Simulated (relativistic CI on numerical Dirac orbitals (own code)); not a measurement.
Method of calculation: Dirac-Coulomb-Breit CI, separate exchange-only KLI orbitals for each configuration, model QED (radiative potential, 1s self-energy scaled to tabulated hydrogen-like ionisation energies), unscaled Slater integrals (own radial code, finite nucleus).

CI space (outside the closed core [Ne]): 3s²3p⁶3d⁹, 3s²3p⁵3d¹⁰, 3s3p⁶3d¹⁰, 3s²3p⁶3d⁸4s, 3s²3p⁶3d⁸4p, 3s²3p⁴3d¹⁰4s, 3s²3p⁶3d⁸4d, 3s²3p⁴3d¹⁰4p, 3s²3p⁵3d⁹4s, 3s²3p⁶3d⁸4f, 3s²3p⁴3d¹⁰4d, 3s²3p⁵3d⁹4p, 3s3p⁵3d¹⁰4s, 3s²3p⁶3d⁷4s², 3s3p⁵3d¹⁰4p, 3s²3p⁵3d⁹4d, 3s²3p⁶3d⁷4s4p, 3s3p⁶3d⁹4s, 3s3p⁵3d¹⁰4d, 3s²3p⁵3d⁹4f, 3s²3p⁶3d⁸5s, 3p⁶3d¹⁰4s, 3s²3p⁶3d⁷4p², 3s²3p⁶3d⁷4s4d, 3s²3p⁶3d⁸5p, 3s3p⁶3d⁹4p, 3s²3p⁵3d⁸4s², 3p⁶3d¹⁰4p, 3s²3p⁶3d⁷4p4d, 3s²3p⁶3d⁸5d, 3s²3p⁶3d⁸5f, 3s²3p⁵3d⁸4s4p, 3s²3p⁶3d⁸5g, 3p⁶3d¹⁰4d, 3s3p⁶3d⁹4d, 3s²3p⁶3d⁷4d². Levels of other configurations are missing.

At this charge energies of transitions that change n are usually good to better than 1 %, and those within a shell (Δn = 0) to a few per cent.

Outline of the computed level scheme of Rn LX. Lowest level of each configuration: 3s²3p⁶3d⁹ ²D5/2 at 0.00 eV; 3s²3p⁵3d¹⁰ ²P°3/2 at 609.60 eV; 3s3p⁶3d¹⁰ ²S1/2 at 1573.21 eV; 3s²3p⁶3d⁸4s ⁴F9/2 at 2351.94 eV; 3s²3p⁶3d⁸4p ⁴D°7/2 at 2477.80 eV.

Some strong electric-dipole decays among the lowest 45 levels: 3s²3p⁶3d⁸4p ²D°3/2 → 3s²3p⁶3d⁹ ²D3/2 (2.6e+13 s⁻¹); 3s²3p⁶3d⁸4p ²P°3/2 → 3s²3p⁶3d⁹ ²D5/2 (2.2e+13 s⁻¹); 3s²3p⁶3d⁸4p ²D°5/2 → 3s²3p⁶3d⁹ ²D5/2 (1.8e+13 s⁻¹); 3s²3p⁵3d¹⁰ ²P°1/2 → 3s²3p⁶3d⁹ ²D3/2 (1.8e+13 s⁻¹); 3s²3p⁶3d⁸4p ²F°7/2 → 3s²3p⁶3d⁹ ²D5/2 (1.7e+13 s⁻¹); 3s²3p⁶3d⁸4p ²D°5/2 → 3s²3p⁶3d⁹ ²D5/2 (1.6e+13 s⁻¹); 3s3p⁶3d¹⁰ ²S1/2 → 3s²3p⁵3d¹⁰ ²P°3/2 (1.5e+13 s⁻¹); 3s²3p⁶3d⁸4p ⁴D°3/2 → 3s²3p⁶3d⁹ ²D5/2 (1.4e+13 s⁻¹).

LS names give the leading component of a level, which can be under half, so a name can repeat, a term be missing and a line seem to break the LS rules.

Time and hardware: the run behind this took 3.4 s on one thread (processor not recorded).
